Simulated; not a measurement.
CHCrF₃⁺, that is Cr(CH)F3 with one electron fewer. Charge 1, multiplicity 2. Geometry PBE0-D4/def2-SVP, that of the neutral singlet; atoms count from 1.

```xyz
6

Cr    0.1836   -0.2567   -0.3747
C    -0.4060    0.5674    0.8282
H    -0.8174    1.1425    1.6679
F     1.8298   -0.4564    0.0007
F    -0.0924    0.7138   -1.7432
F    -0.6976   -1.7106   -0.3790
```

Q: Estimate the Mulliken populations from the PBE0/def2-TZVP orbitals of the program.

A: 
| atom | charge (e) | spin (α − β) | d electrons |
| --- | --- | --- | --- |
| Cr1 | 1.61 | 0.32 | 4.03 |
| C2 | -0.10 | 0.50 | – |
| H3 | 0.30 | -0.01 | – |
| F4 | -0.29 | -0.03 | – |
| F5 | -0.26 | 0.11 | – |
| F6 | -0.26 | 0.11 | – |
Mulliken values depend strongly on the basis.

Q: Where does the spin sit?

A: Summed by element: Cr 0.32, C 0.50, H -0.01, F 0.19, of 1 unpaired in all. Largest on single atoms: C2 0.50, Cr1 0.32, F6 0.11.

Q: And the Mayer bond orders between heavy atoms (over 0.3)?

A: Cr1–C2 2.07 (1.57 Å); Cr1–F4 1.04 (1.70 Å); Cr1–F5 1.09 (1.70 Å); Cr1–F6 1.09 (1.70 Å).
